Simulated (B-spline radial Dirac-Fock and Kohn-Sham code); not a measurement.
# Binding energies of Pu⁵⁵⁺

System: Pu⁵⁵⁺ in the configuration [Kr] 4d3; nuclear rms radius 5.8948 fm (A = 244).

The run's input, task.json:

```json
{"items": [{
  "Z": 94,
  "q": 55,
  "cfg": [[1, 0, 2], [2, 0, 2], [2, 1, 6], [3, 0, 2], [3, 1, 6], [3, 2, 10], [4, 0, 2], [4, 1, 6], [4, 2, 3]],
  "A": 244,
  "rrms": 5.8948,
  "do": ["binding"]
}]}
```

Run with: `python xray_run.py task.json out`

Model: relaxed Dirac-Fock hole states (ΔSCF) with Breit and QED corrections and a finite nucleus. Program: a radial atomic solver. Correlation energy is missing from these numbers. Energies are counted from the vacuum level.

All terms are in eV, carry their sign (relaxation lowers the binding energy) and add up to the binding energy; ⟨r⟩ is the mean radius of the orbital in the initial state.

```csv
subshell,−ε (Koopmans),relaxation,Breit,self-energy,vacuum polarisation,binding energy,⟨r⟩ (bohr)
1s,125696.8,-69.06,-520.46,-372.71,95.98,124830.6,0.013
2s,26292.3,-27.93,-66.77,-61.93,15.42,26151.1,0.055
2p1/2,25455.7,-33.51,-108.77,-6.10,1.95,25309.3,0.044
2p3/2,21184.9,-27.48,-57.79,-5.75,-0.45,21093.4,0.055
3s,8898.8,-7.14,-14.62,-14.95,3.72,8865.8,0.141
3p1/2,8527.0,-8.20,-23.61,-1.89,0.52,8493.8,0.132
3p3/2,7497.7,-6.46,-12.17,-1.63,-0.14,7477.3,0.150
3d3/2,6926.1,-8.64,-10.65,0.90,-0.16,6907.5,0.129
3d5/2,6719.9,-7.95,-7.29,0.38,-0.15,6704.9,0.134
4s,4130.8,-1.07,-4.75,-4.85,1.21,4121.3,0.285
4p1/2,3954.4,-1.22,-7.46,-0.60,0.18,3945.3,0.280
4p3/2,3617.2,-0.96,-3.79,-0.54,-0.05,3611.8,0.306
4d,3331.8,-1.05,-2.47,0.17,-0.05,3328.4,0.300
```

For the deepest level, K (1s), the Breit terms make up -0.417 % of the binding energy, QED -0.222 % and orbital relaxation -0.055 %.

Going to the tabulated ground configuration of the next ion removes an electron from N4,5 (4d), computed at 3328.4 eV. NIST lists 3366 ± 5 eV as the ionisation energy of this species (theoretical), +37.58 eV from the computed value. Where a p, d or f shell is open in either ion the computed value averages over both j values and all terms, while the table refers to the lowest levels; that difference holds spin-orbit splitting (largest in heavy or highly charged ions), term energies where several electrons share open shells, and correlation, and it can reach 10 % or more.
